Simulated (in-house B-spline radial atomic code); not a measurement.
A run on neutral barium that did not converge. Method: scalar-relativistic (X2C) PBEsol, spin-polarised, spherical fractional occupations, Fermi nucleus of rms radius 4.8378 fm; computed with a B-spline radial code for spherical atoms.

Command:
```bash
python run_scf.py task.json out
```
Settings (nuclear radius in fm, mass in u):
```
Z                56
configuration    [Ar] 3d10 4s2 4p5.875 4d10 4f0.125 5s2 5p6 6s2
hamiltonian      x2c
method           pbesol
spin_polarised   True
nucleus          fermi
rms_radius       4.8378
atomic_mass      137.90525
speed_of_light   137.035999084
```

First and last ten iterations of the last attempt (damped for 15 steps, keeping 80 % of the old Fock matrix, then DIIS):
```
 iter        energy (Eh)    residual
    1       -8125.020362    4.31e-01
    2       -8126.559629    3.95e-01
    3       -8128.572716    2.45e-01
    4       -8129.500167    1.54e-01
    5       -8129.909388    9.57e-02
    6       -8130.083647    5.88e-02
    7       -8130.155897    3.58e-02
    8       -8130.185342    2.16e-02
    9       -8130.197269    1.30e-02
   10       -8130.207771    4.60e-03
  111       -8130.208274    2.07e-06
  112       -8130.208274    5.16e-06
  113       -8130.208274    4.07e-06
  114       -8130.208274    4.78e-06
  115       -8130.208273    6.42e-06
  116       -8130.208273    7.74e-06
  117       -8130.208274    4.05e-06
  118       -8130.208274    3.36e-06
  119       -8130.208273    5.83e-06
  120       -8130.208274    5.18e-06
 not converged after 120 iterations
```

The smallest residual met was 1.8e-06; the threshold is about 6e-07. Over the last five steps the energy moves by less than 2e-06 hartree, but the orbitals didn't meet the threshold. Run time, properties included: 3.1 s on 1 thread of Arm Neoverse V2 (shared host).
